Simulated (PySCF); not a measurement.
Compound: C5H5OS (doublet state).
Structure used (GFN2-xTB), in Å, numbered top down from 1:
```xyz
12
C5H5OS angstrom
C     -1.4232    1.4902    0.5225
C     -1.3786    0.4240   -0.0232
C     -1.2338   -0.8736   -0.6234
S      0.2048   -1.7532    0.1069
C      1.4973   -0.5597   -0.3605
C      1.3199    0.7829    0.2478
O      1.7047    1.8489   -0.1180
H     -1.4887    2.4328    0.9778
H     -2.0983   -1.5048   -0.4162
H     -1.0763   -0.7998   -1.7018
H      2.4266   -0.9742    0.0349
H      1.5467   -0.5142   -1.4550
```

The hyperfine couplings belong to this conformer and change with its torsions.

Identity: `C#CCSC[C]=O` [radical].

Method used: PySCF, UKS B3LYP, pcH-1 on C H O S, non-relativistic, mean-field spin-orbit, GIAO. Geometry: GFN2-xTB, one conformer, isolated molecule. The geometry wasn't refined by DFT: couplings that depend on bond lengths, twists or pyramidal angles can differ widely from those at the functional's own minimum. Stability of the SCF solution: not tested.

Question: What is the g tensor, term by term?

Answer: 
| Δg (ppt) | 1 | 2 | 3 |
| --- | --- | --- | --- |
| relativistic mass correction | -0.23 | -0.23 | -0.23 |
| gauge correction | 0.04 | 0.01 | 0.03 |
| orbital Zeeman/spin–orbit | -6.81 | 0.08 | 1.90 |
| total | -6.99 | -0.13 | 1.71 |

So g = 1.99532, 2.00219, 2.00403 and g_iso = 2.00051; the tensor is rhombic: the two nearest values differ by 21 % of g3 − g1. Axes: g1 points within 14° of the C6–O7 bond.

Question: What effective moment and Curie constant follow for a powder?

Answer: With the mean of g² = 4.0021 and S(S+1) = 0.75: μ_eff = √(⟨g²⟩S(S+1)) = 1.732 μB and χT = 0.12505·⟨g²⟩·S(S+1) = 0.375 cm³ K/mol (cgs; spin-Hamiltonian part alone).

Question: Average each term over the three axes. Which is largest in size?

Answer: The orbital-Zeeman/spin–orbit term -1.61, the mass correction -0.23 and the gauge correction 0.03 ppt, for a total of -1.81 ppt. The orbital-Zeeman/spin–orbit term is the largest in size. The mass correction is the same along every axis, so the anisotropy comes from the other two: their spans along these axes are 0.03 (gauge) and 8.71 ppt (orbital Zeeman/spin–orbit).

Question: In a frozen sample, at which fields do the three g values resonate at 9.5, 34, 94 and 263 GHz (hyperfine left aside), and which band first spreads them over more than twice a line width of 0.3 mT?

Answer: 
```csv
band,GHz,B(g3) mT,B(g2) mT,B(g1) mT,spread mT
X,9.5,338.69,339.01,340.17,1.48
Q,34.0,1212.17,1213.28,1217.46,5.29
W,94.0,3351.30,3354.37,3365.91,14.61
J,263.0,9376.50,9385.09,9417.39,40.89
```

The spread grows in proportion to the frequency. X band is the first where it exceeds 0.6 mT.

Largest spin populations (Mulliken): C6 (+0.65) and O7 (+0.23).

The HOMO–LUMO gaps are 4.20 eV among the α and 5.20 eV among the β orbitals.

Time: 54 s (grids of density and orbitals included); peak memory 0.91 GiB. Hardware: an Arm Neoverse V2 with one thread, shared host with 96 logical CPUs at a one-minute load of 58.
